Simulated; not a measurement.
Question: The table gives one normalised radial function P(r) = r R(r) (large component) of Cn in [Hg] 5f14 6p4 6d10 7s2 6f2 (r in bohr). All-electron calculation, Dirac Kohn-Sham, BLYP, spin-unpolarised, spherical densities, finite nucleus; open shells fill j = l - 1/2 first; Fermi nuclear charge, rms radius 6.07 fm (estimated from 0.836 A^(1/3) + 0.57 fm). Program: a radial shooting solver on a logarithmic mesh with Libxc functionals.

r	P
0.003201	0.0000
0.004588	0.0000
0.006577	0.0000
0.009352	0.0000
0.0134	0.0000
0.01921	0.0001
0.02754	0.0004
0.03947	0.0013
0.05612	0.0033
0.08044	0.0073
0.1153	0.0131
0.1653	0.0165
0.235	0.0101
0.3368	-0.0083
0.4828	-0.0247
0.692	-0.0193
0.9839	0.0077
1.41	0.0435
2.021	0.0808
2.897	0.1257
4.12	0.1831
5.905	0.2561
8.464	0.3230
12.13	0.2726
17.25	0.1460
24.72	0.0448
35.44	0.0070

Which n and l does it have? It may be an empty orbital.

Answer: n = 6, l = 3: the number of nodes gives n - l - 1 = 2, the rise at small r points to l (for j = l - 1/2 the large component starts outside the nucleus as r^gamma with gamma = sqrt(l^2 - (Z/c)^2) = 2.89 and the r^(l+1) term takes over further out; the orbital of l - 1 with the same j starts with the same power, but with a larger coefficient, and does not steepen), and the extent must fit the shell. The curve is that of 6f5/2; the two j differ most near the nucleus, where j = l - 1/2 has the larger amplitude, and in heavy atoms j = l - 1/2 is also the more compact. 6f5/2: eigenvalue -0.424 eV, 2 radial nodes at r = 0.292, 0.905 bohr, <r> = 10.4 bohr, 90 % of the charge inside 16.0 bohr.

Run time: the calculation behind this needed 0.27 s (wall time) on one thread (processor not recorded).
